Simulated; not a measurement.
Computed with an electronic-structure code on PBE0-D4/def2-TZVP structures; ΔE is electronic, products minus reactants. CCSD(T)/CBS adds triple-zeta CCSD(T) − MP2 to the extrapolated MP2 energy (def2 sets, frozen cores). This one scheme is used for every species. Functionals use def2-TZVPP.

`C[N]1[AlH][CH]1[SiH3]` → `C[N]1[CH2][AlH]1` + `[SiH2]`  (silylene formation by 1,1-elimination)

`C[N]1[AlH][CH]1[SiH3]`:

Z-matrix (Å, degrees):
```
C
N 1 1.424
H 1 1.093 2 110.0
H 1 1.099 2 111.7 3 119.8
H 1 1.099 2 112.0 3 -120.0
Al 2 1.719 1 166.7 3 -1.0
C 2 1.517 1 120.5 3 -179.9
H 6 1.569 2 147.0 1 -0.6
Si 7 1.858 2 118.3 1 -69.2
H 7 1.098 2 113.8 1 68.8
H 9 1.494 7 109.0 2 -50.2
H 9 1.495 7 115.6 2 70.2
H 9 1.490 7 109.6 2 -168.6
```

`C[N]1[CH2][AlH]1`:

```xyz
10

C    -0.386    0.120   -1.354
N    -0.225   -0.227    0.016
C     0.801    0.469    0.863
Al   -0.317   -0.902    1.599
H    -1.174   -0.485   -1.811
H    -0.660    1.179   -1.476
H     0.539   -0.042   -1.926
H     1.838    0.299    0.554
H     0.619    1.539    1.012
H    -1.036   -1.950    2.523
```

`[SiH2]`:

```xyz
3

Si   -0.700    0.106   -0.075
H     0.162   -1.084    0.336
H     0.538    0.978   -0.261
```

| level | ΔE (eV) |
| --- | --- |
| BHLYP-D4 | 2.55 |
| PBE0 | 2.53 |

Question: What does CCSD(T)/CBS give? (Estimate.)

Answer: Computed: +2.51 eV. The listed levels differ from it by 0.04, 0.02 eV.

Question: What do rigid-rotor, harmonic-oscillator terms from PBE0-D4/def2-TZVP frequencies (298.15 K, 1 bar) make of the CCSD(T)/CBS value? (An estimate is asked.)

Answer: the program gave: ΔZPE = -0.09 eV, ΔH = +2.46 eV, ΔS = 151 J/(mol·K), ΔG = +1.99 eV.

Largest T1 diagnostic among the species: 0.015.

From BLYP to BHLYP (50 % exact exchange), in def2-TZVPP and without D4, ΔE moves by +0.26 eV. At CCSD(T), def2-SVP lies −0.18 eV from the extrapolated value and def2-TZVPP −0.08 eV.

CCSD(T)/CBS has its own doubt, a few kJ/mol and more with outer-core shells, so smaller differences from it don't rank the levels.

Wall times of runs on species here (3 to 13 atoms): CCSD(T)/def2-SVP single point (3 runs), 0.15 to 7.5 s each; PBE0-D4/def2-TZVPP single point (3 runs), 0.25 to 5 s each; BHLYP-D4/def2-TZVPP single point (3 runs), 0.3 to 5.5 s each; PBE0-D4/def2-TZVP relaxation (3 runs), 1.3 to 39 s each; CCSD(T)/def2-TZVPP single point (3 runs), 0.35 s to 4.4 min each; PBE0-D4/def2-TZVP vibrational analysis (3 runs), 0.9 s to 4.5 min each. They ran on 2 to 4 threads of Arm Neoverse V2 (where recorded). Some hosts were shared, and the program was a development build.
